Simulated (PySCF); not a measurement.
Ranking problems on computed properties.

All species are isolated and taken at one optimised geometry, non-relativistic unless stated; the electronic structure was computed with PySCF and density fitting.

Dipoles, sizes and rotational constants follow the conformer. The torsions of the flexible species, by atom-mapped SMILES:
- `[O:1]=[C:2]([OH:3])[c:4]1[cH:5][cH:6][cH:7][s:8]1`: O1–C2–C4–C5 0°, H–O3–C2–O1 0°
- `[CH3:1][O:2][C:3](=[O:4])[c:5]1[cH:6][n:7][nH:8][n:9]1`: C1–O2–C3–O4 0°, O2–C3–C5–C6 180°
- `[CH3:1][Si@@H:2]([OH:3])[SH:4]`: H–O3–Si2–C1 152°, H–S4–Si2–C1 56°
- `[O:1]=[CH:2][O:3][c:4]1[cH:5][cH:6][s:7][cH:8]1`: O1–C2–O3–C4 0°, C2–O3–C4–C5 6°
- `[PH2:1][c:2]1[cH:3][cH:4][c:5]([Cl:6])[cH:7][cH:8]1`: H–P1–C2–C3 45°, H–P1–C2–C3 138°
- `[F:1][C:2]([F:3])([F:4])[c:5]1[cH:6][o:7][cH:8][p:9]1`: F1–C2–C5–C6 -59°
- `[O:1]=[CH:2][C:3]([F:4])([F:5])[F:6]`: O1–C2–C3–F4 121°
- `[NH2:1][SiH:2]([OH:3])[OH:4]`: H–N1–Si2–O3 58°, H–N1–Si2–O3 -167°, H–O3–Si2–N1 -51°, H–O4–Si2–N1 -73°

Question: Rank by lowest singlet excitation, highest first (TDDFT CAM-B3LYP/def2-SVPD at GFN2-xTB geometries).
A. `C[Si@@H](O)S`
B. `O=C(O)c1cccs1`
C. `COC(=O)c1cn[nH]n1`
D. `c1c(OC=O)ccs1`

Answer: A (5.90 eV), D (5.63 eV), C (5.45 eV), B (5.08 eV).

Question: Rank by HOMO energy, lowest first (CAM-B3LYP/def2-SVPD at GFN2-xTB geometries).
A. `Pc1ccc(Cl)cc1`
B. `O=COC1=CSC=C1`
C. `C[Si@@H](O)S`
D. `c1n[nH]nc1C(=O)OC`
E. `FC(F)(F)c1cocp1`

Answer: D (-9.74 eV), E (-8.79 eV), C (-8.61 eV), B (-8.27 eV), A (-7.95 eV).

By how much do the two ends of that ranking differ?

By 1.79 eV, between `Pc1ccc(Cl)cc1` and `COC(=O)c1cn[nH]n1`.

Question: Rank by smallest rotational constant, highest first (GFN2-xTB).
A. `O=CC(F)(F)F`
B. `COC(=O)C1=NNN=C1`
C. `O=C(O)c1cccs1`
D. `C[Si@@H](O)S`
E. `N[SiH](O)O`

Answer: E (3.896 GHz), A (2.888 GHz), D (2.320 GHz), C (1.047 GHz), B (0.878 GHz).

By how much do the two ends of that ranking differ?

By 3.018 GHz, between `N[SiH](O)O` and `COC(=O)c1cn[nH]n1`.

Question: Rank by HOMO–LUMO gap, highest first (CAM-B3LYP/def2-SVPD at GFN2-xTB geometries).
A. `Pc1ccc(Cl)cc1`
B. `O=COC1=CSC=C1`
C. `O=C(O)c1cccs1`
D. `C[Si@@H](O)S`

Answer: D (9.29 eV), B (8.45 eV), A (8.19 eV), C (7.91 eV).

By how much do the two ends of that ranking differ?

By 1.38 eV, between `C[Si@@H](O)S` and `O=C(O)c1cccs1`.

Question: Rank by lowest triplet excitation (Tamm–Dancoff), highest first (TDA CAM-B3LYP/def2-SVPD at GFN2-xTB geometries).
A. `Pc1ccc(Cl)cc1`
B. `C[Si@@H](O)S`
C. `COC(=O)c1cn[nH]n1`
D. `O=COc1ccsc1`

Answer: B (5.54 eV), C (4.67 eV), A (3.85 eV), D (3.71 eV).

By how much do the two ends of that ranking differ?

By 1.83 eV, between `C[Si@@H](O)S` and `O=COc1ccsc1`.

Question: Rank by static isotropic polarisability, lowest first (CAM-B3LYP/def2-SVPD at GFN2-xTB geometries).
A. `Pc1ccc(Cl)cc1`
B. `COC(=O)c1cn[nH]n1`
C. `C[Si@@H](O)S`
D. `O=COc1ccsc1`

Answer: C (63.6 au), B (73.1 au), D (81.0 au), A (109.3 au).

Give the two extremes of that set as polarisability volumes in Å³.

`C[Si@@H](O)S`: 9.43 Å³; `Pc1ccc(Cl)cc1`: 16.20 Å³.

Run times: 8 timed runs behind this (inputs of 7 to 14 atoms) took 9.2 to 46 s of wall time each (median 34 s), on one thread of various Arm Neoverse processors (where recorded). Some hosts were shared with other jobs.
